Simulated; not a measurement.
Consider the formal exchange of groups at the Si–C bond: `O/C=C(\Cl)[SiH2]O` + `[CH3][GaH][NH2]` → `[NH2][GaH][SiH2]O` + `C/C(Cl)=C\O`.

Gas-phase electronic energies from the program, PBE0-D4/def2-TZVP geometries. CCSD(T)/CBS adds triple-zeta CCSD(T) − MP2 to the extrapolated MP2 energy (def2 sets, frozen cores). Double bonds are as drawn, so ΔE can hold a change between cis and trans. Functionals use def2-TZVPP. B3LYP here is the variant with VWN-RPA as its local correlation; programs differ in this. For Ga outer-core shells are correlated without core-valence functions, which leaves a few kJ/mol of doubt a bond. Scalar relativity is left out up to krypton. One conformer a species, not always the lowest.

```csv
level,ΔE (kJ/mol),difference from CCSD(T)/CBS
PBE-D4,40.8,-13.5
r2SCAN-D4,51.8,-2.5
PBE0-D4,43.4,-10.9
B3LYP-D4,47.9,-6.4
ωB97X-V,48.7,-5.6
ωB97M-V,54.0,-0.3
B2PLYP,52.1,-2.2
PBE,39.3,-15.0
r2SCAN,51.4,-2.9
PBE0,42.1,-12.2
B3LYP,45.3,-9.0
HF/def2-TZVPP,51.1,-3.2
MP2/def2-TZVPP,61.2,6.9
SCS-MP2/def2-TZVPP,56.4,2.1
CCSD/def2-TZVPP,51.0,-3.3
CCSD(T)/def2-TZVPP,52.4,-1.9
HF/def2-QZVPP,52.0,-2.3
MP2/def2-QZVPP,62.6,8.3
SCS-MP2/def2-QZVPP,58.0,3.7
HF/CBS(def2),52.2,-2.1
MP2/CBS(def2),63.1,8.8
CCSD/CBS(def2),52.9,-1.4
CCSD(T)/CBS,54.3,0
```

Largest T1 diagnostic among the species: 0.014.

CCSD(T)/CBS has its own doubt, a few kJ/mol and more with outer-core shells, so smaller differences from it don't rank the levels.

Wall-clock times of runs on species here (9 to 11 atoms): PBE-D4/def2-TZVPP single point (4 runs), 2.3 to 3 s each; r2SCAN-D4/def2-TZVPP single point (4 runs), 3.5 to 5.5 s each; MP2/def2-QZVPP single point (4 runs), 19 to 28 s each; PBE0-D4/def2-TZVP vibrational analysis (2 runs), 2 to 2.1 min each. They ran on 2 to 4 threads of various Arm Neoverse and Intel Xeon processors (where recorded). Some hosts were shared, and the program was a development build.
